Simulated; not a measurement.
A made-up structure of C₃H₃B, closed shell:

| atom | x (Å) | y (Å) | z (Å) |
| --- | --- | --- | --- |
| B1 | 0.3803 | 0.0341 | -0.0420 |
| C2 | -0.8848 | -0.0789 | 0.0978 |
| C3 | -2.2263 | -0.1992 | 0.2459 |
| C4 | 1.6732 | 0.1497 | -0.1848 |
| H5 | -3.2757 | -0.2932 | 0.3618 |
| H6 | 2.1349 | 0.0416 | -1.1595 |
| H7 | 2.3088 | 0.3558 | 0.6686 |

It is relaxed with PBE-D4/def2-SVP and then PBE0-D4/def2-TZVP. Atoms count as bonded within 1.22 times the sum of their covalent radii (H–H: 0.88 Å). The end point is not checked to be a true minimum.

Problem. Does its bonding change? (Judge from chemistry; the calculation decides.)

Solution. By the calculation: No: no bond forms or breaks.

Where it ends: The first stage lowers the energy by 1.69 eV in 5 steps. It ends as C₃H₃B ([CH][C][B][CH2]):
B1  (0.379, 0.034, -0.042)
C2  (-1.070, -0.096, 0.118)
C3  (-2.268, -0.203, 0.250)
C4  (1.746, 0.156, -0.193)
H5  (-3.323, -0.297, 0.367)
H6  (2.238, 0.053, -1.155)
H7  (2.409, 0.362, 0.642)
(Å)

Labels in which every atom is bracketed show which atoms are joined, not bond orders.

For scale, one of the runs: PBE0-D4/def2-TZVP relaxation, 142 basis functions, launched by `dft run in.yaml --threads 2 --pin off --events-out ev --progress --plain --max-ram 4352MiB`. The run took about 8.5 s on 2 CPU threads of an Arm Neoverse V2 (shared host).
